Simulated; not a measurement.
Reactions of `[BH2][AlH][SiH3]`.

Program: an electronic-structure code. Geometries: PBE0-D4/def2-TZVP. ΔE: electronic, gas phase. CCSD(T)/CBS adds triple-zeta CCSD(T) − MP2 to the extrapolated MP2 energy (def2 sets, frozen cores). This one scheme is used for every species, atoms too. Functionals use def2-TZVPP. B3LYP here is the variant with VWN-RPA as its local correlation; programs differ in this. Open shells (•) are unrestricted, without spin–orbit coupling. Spin–orbit coupling would lower the free atoms: a little for Al, B, Si. Elements past krypton have def2 core potentials. For Ge, Sn outer-core shells are correlated without core-valence functions, so the limit isn't a true one: a few kJ/mol of doubt a bond, and 10 to 20 or more in all where bonds break to atoms. Scalar relativity is left out up to krypton. Each species was taken in one conformer, which may not be the lowest.

```
                                                                                   reaction  ωB97X-V (kJ/mol)  r2SCAN-D4 (kJ/mol)  B3LYP-D4 (kJ/mol)
                                   `[BH2][AlH][SiH3]` + `OCS` → `[SiH3]OCS` + `[BH2][AlH2]`               -78                 -71                -80
                   `[BH2][AlH][SiH3]` + `OB(O)[SiH3]` → `[BH2][AlH2]` + `OB([SiH3])O[SiH3]`               -90                 -82                -91
        `[BH2][AlH][SiH3]` + `[CH3][SnH2][CH3]` → `[CH3][SnH]([CH3])[SiH3]` + `[BH2][AlH2]`               -16                 -13                -18
`[BH2][AlH][SiH3]` + `[OH][GeH2][CH2][SiH3]` → `[BH2][AlH][CH2][SiH3]` + `[OH][GeH2][SiH3]`               -15                 -17                -19
                   `[BH2][AlH][SiH3]` + `CO[SiH](O)O` → `CO[SiH](O)O[SiH3]` + `[BH2][AlH2]`               -93                 -85                -96
                                        `[BH2][AlH][SiH3]` + NH₃ → `[NH2][AlH][SiH3]` + BH₃              -123                -120               -125
                                       `[BH2][AlH][SiH3]` + CH₃OH → `[BH2][AlH][O]C` + SiH₄              -129                -124               -132
                          `[BH2][AlH][SiH3]` + `[OH][GeH3]` → `B[O][GeH3]` + `[AlH2][SiH3]`              -173                -170               -176
                            `[BH2][AlH][SiH3]` + `FCOCCCl` → `[SiH3][AlH][CH2]CCl` + `BOCF`              -224                -231               -232
                                                 `[BH2][AlH][SiH3]` → Al• + B• + 6 H• + Si•              2491                2478               2473
```

(1) Give the CCSD(T)/CBS values in the same order. (An estimate is asked.)

Largest T1 diagnostic: 0.018, for Al•.

## Answers

(1) Computed: -77, -90, -20, -14, -93, -123, -128, -171, -233, 2463 kJ/mol.

Wall-clock times of runs on species here (4 to 14 atoms): PBE0-D4/def2-TZVPP single point (25 runs), 0.4 to 4.9 s each on 2 to 4 threads, plus one NVIDIA H100 GPU for 2 of the runs; r2SCAN-D4/def2-TZVPP single point (25 runs), 0.75 to 7.5 s each on 2 to 4 threads, plus one NVIDIA H100 GPU for 2 of the runs; PBE0-D4/def2-TZVP relaxation (25 runs), 2 s to 2.2 min each on 2 to 4 threads, plus one NVIDIA H100 GPU for 2 of the runs; PBE0-D4/def2-TZVP vibrational analysis (20 runs), 3.5 s to 3.5 min each on 2 to 4 threads. They ran on various AMD EPYC, Arm Neoverse and Intel Xeon processors (where recorded). Some hosts and some GPUs were shared, and the program was a development build.
